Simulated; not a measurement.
Trial structure: BaH2, start shape: linear.

```xyz
3

Ba     0.0000     0.0000     0.0000
H      0.0000     0.0000     2.4041
H      0.0000     0.0000    -2.4041
```
Charge 0, spin multiplicity 1.

Method: PBE/def2-TZVP with def2 ECPs, restricted as run.

After 3 energy evaluations the energy has fallen by 0.06 kJ/mol and the intended bonds are there, in a shape that is linear. The end point (D∞h): saddle of order 2, 463i, 463i cm⁻¹. The lowest imaginary mode moves mainly H2, H3. The symmetry of the start probably held the run here.
Displaced along the imaginary mode, the structure relaxes by a further 52.6 kJ/mol and now the bonds are those of the previous point, in a shape that is bent, 110° (now against before: Ba–H 2.26 against 2.39 Å; sorted bond angles differing by up to 70°). The end point (C2v): minimum.

Final distances Ba1–H2 2.262 Å, Ba1–H3 2.262 Å; angles at Ba1 110°.

Bonds are judged by distance (1.2 times the sum of covalent radii, 1.32 for bridging hydrogen, 1.5 where pieces are held stiffly; atoms across a flat four-ring of two O, N, S or halogen bridges, and doubly bridged s-block atoms, are not joined).
